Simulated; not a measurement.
Species: the bromine ion Br2+. Configuration: [Ar] 3d10 4s2 4p1 4d2 (not the ground configuration).

Calculated with a radial shooting solver on a logarithmic mesh with Libxc functionals: Dirac Kohn-Sham, Wu-Cohen GGA, spin-unpolarised, spherical densities, point nucleus; open shells fill j = l - 1/2 first.

Energy parts (eV):
total: -70844.609
kinetic: 72649.272
electron-nucleus: -170154.466
Hartree: 29127.534
exchange-correlation: -2466.950

Orbitals (lengths in bohr, moments of r in powers of bohr; <r^-3> diverges for s and p1/2):
orbital  occ.  eigenvalue (eV)   <1/r>  <r^-3>
1s1/2       2        -13343.45   35.65       -
2s1/2       2        -1763.470   7.953       -
2p1/2       2        -1591.843   7.924       -
2p3/2       4        -1544.312   7.663    1299
3s1/2       2        -269.0498   2.606       -
3p1/2       2        -209.3001   2.490       -
3p3/2       4        -202.4467   2.428   189.0
3d3/2       4         -98.5690   2.169   23.98
3d5/2       6         -97.4764   2.153   23.19
4s1/2       2         -46.6877  0.8608       -
4p1/2       1         -32.9566  0.7473       -
4p3/2       0         -32.2317  0.7336   20.13
4d3/2       2         -14.1945  0.4897   1.346
4d5/2       0         -14.1347  0.4877   1.309

The highest occupied level is 4d3/2 at -14.195 eV. The configuration is held as typed, so some empty levels lie below it. Summed over all electrons, <r^2> = 32.74 bohr^2, which gives a Langevin (diamagnetic) susceptibility term of -25.9 x 10^-6 cm^3/mol. The density falls to 0.001 e/bohr^3 at r = 4.18 bohr.

Run time: the run behind this took 0.16 s of wall time on one thread of Arm Neoverse N1. The host was shared, so the time is rough.
